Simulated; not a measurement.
Values are calculated unless marked as measured or tabulated.
Question: Ionisation of Cf3+, [Rn] 5f9, to Cf4+, [Rn] 5f8, under several functionals. Scalar-relativistic Kohn-Sham, spin-unpolarised, spherical densities, finite nucleus; a radial shooting solver on a logarithmic mesh with Libxc functionals. The NIST Atomic Spectra Database gives 37.7 eV (semi-empirical). Rank these functionals by the error of their Delta-SCF ionisation energy: XLYP; SOGGA; Wu-Cohen GGA; PW91; B86b exchange with PBE correlation; LDA (Slater exchange, Perdew-Wang correlation); exchange-only r2SCAN; PBE; revPBE.

Answer: From best to worst: exchange-only r2SCAN 39.221 eV (+1.521); XLYP 40.638 eV (+2.938); SOGGA 40.775 eV (+3.075); revPBE 40.787 eV (+3.087); PBE 40.844 eV (+3.144); B86b exchange with PBE correlation 40.860 eV (+3.160); Wu-Cohen GGA 40.870 eV (+3.170); PW91 40.918 eV (+3.218); LDA (Slater exchange, Perdew-Wang correlation) 41.099 eV (+3.399). Spin polarisation and multiplet splitting are left out, so open shells lie too high by an amount that depends on their filling. Spin-orbit splitting is averaged out at the scalar-relativistic level.

Beside tabulated values, note that spin-unpolarised runs miss the spin-polarisation part of the exchange energy of open shells, and scalar-relativistic runs lack spin-orbit coupling.

Cost: 18 timed runs behind this took 0.16 to 0.19 s of wall time each (median 0.19 s), on one thread (processor not recorded).
